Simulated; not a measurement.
Reactions of C2H6BNS, SMILES `BN=CSC`.

Computed with an electronic-structure code on PBE0-D4/def2-TZVP structures; ΔE is electronic, products minus reactants. CCSD(T)/CBS is the MP2 limit (def2-TZVPP, def2-QZVPP) plus CCSD(T) − MP2 in def2-TZVPP, frozen cores. This one scheme is used for every species. For Br outer-core shells are correlated without core-valence functions, which leaves a few kJ/mol of doubt a bond. Scalar relativity is left out up to krypton. Each species was taken in one conformer, which may not be the lowest.

(1) Order these by ΔE at CCSD(T)/CBS, lowest first. (Best estimate.)
A. `BN=CSC` + HBr → `BBr` + `CSC=N`
B. `BN=CSC` + `N=CO` → `BOC=N` + `CSC=N`
C. `BN=CSC` + `CCO` → `B/N=C\OCC` + CH₃SH
D. `BN=CSC` + `O[SiH](O)[SiH3]` → `BO[SiH](O)[SiH3]` + `CSC=N`
E. `BN=CSC` + `CNBN` → `BNBNC` + `CSC=N`

Largest T1 diagnostic: 0.015, for `BN=CSC`.

## Answers

(1) D (-21.2 kJ/mol), E (-5.6 kJ/mol), B (+4.2 kJ/mol), C (+16.4 kJ/mol), A (+27.0 kJ/mol).

Wall times of runs on species here: PBE0-D4/def2-TZVP vibrational analysis (10 runs), 3.5 s to 2.6 min each. They ran on 2 to 4 threads of various AMD EPYC, Arm Neoverse and Intel Xeon processors (where recorded), plus one NVIDIA H100 GPU for one of the runs. Some shared hosts and GPUs; development build.
